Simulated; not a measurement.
`C#CC(F)[SiH3]` → `C#C[SiH3]` + `[CH]F` at 600 K and 1 bar (formal loss of a carbene).

Computed with an electronic-structure code on PBE0-D4/def2-TZVP structures; ΔE is electronic, products minus reactants. CCSD(T)/CBS is the MP2 limit (def2-TZVPP, def2-QZVPP) plus CCSD(T) − MP2 in def2-TZVPP, frozen cores. This one scheme is used for every species.

| species | CCSD(T)/CBS energy (Eh) | H − E (kJ/mol) | S (J/(mol·K)) |
| --- | --- | --- | --- |
| `C#CC(F)[SiH3]` | -505.94168 | 226.6 | 423.1 |
| `C#C[SiH3]` | -367.52081 | 155.9 | 329.9 |
| `[CH]F` | -138.29972 | 54.0 | 249.2 |

H − E and S are ideal-gas, rigid-rotor, harmonic terms from PBE0-D4/def2-TZVP, for one conformer and one mirror image of each species. 1 Eh = 2625.50 kJ/mol, R = 8.31446 J/(mol·K).

Q: By hand: ΔE, ΔH, ΔS and ΔG.

A: ΔE = (-367.52081) + (-138.29972) − (-505.94168) = 0.12115 Eh = 318.1 kJ/mol. Δ(H − E) = 155.9 + 54.0 − 226.6 = -16.7, so ΔH = 301.4 kJ/mol. ΔS = 329.9 + 249.2 − 423.1 = 156.0 J/(mol·K). ΔG = 301.4 − 600 × (156.0)/1000 = 207.8 kJ/mol.

Q: By hand: the equilibrium constant, and the temperature at which ΔG would vanish if ΔH and ΔS stayed fixed.

A: log₁₀ K = −ΔG/(RT ln 10) = -18.1. ΔG = 0 at ΔH/ΔS = 1932 K.

The number of gas molecules changes by +1, which sets the sign of ΔS. A doubt of 5 kJ/mol in ΔE shifts log₁₀ K by 0.4 here. Other conformers and mirror images would add mixing entropy, several J/(mol·K) or more a flexible species. These are equilibria of isolated gas molecules and say nothing of rates. Largest T1 diagnostic: 0.018 (customary marks: 0.02 for closed shells, 0.045 for open ones).

Wall-clock times of runs on species here (3 to 10 atoms): PBE0-D4/def2-TZVPP single point (3 runs), 0.71 to 2.4 s each on 2 to 4 threads; CCSD(T)/def2-TZVPP single point (3 runs), 1.8 s to 1.7 min each on 2 to 4 threads; CCSD(T)/def2-QZVPP single point, 8.5 s on 2 threads; PBE0-D4/def2-TZVP vibrational analysis (3 runs), 5.5 s to 1.9 min each on 2 to 4 threads. The processor was Arm Neoverse V1 (where recorded). Some hosts were shared, and the program was a development build.
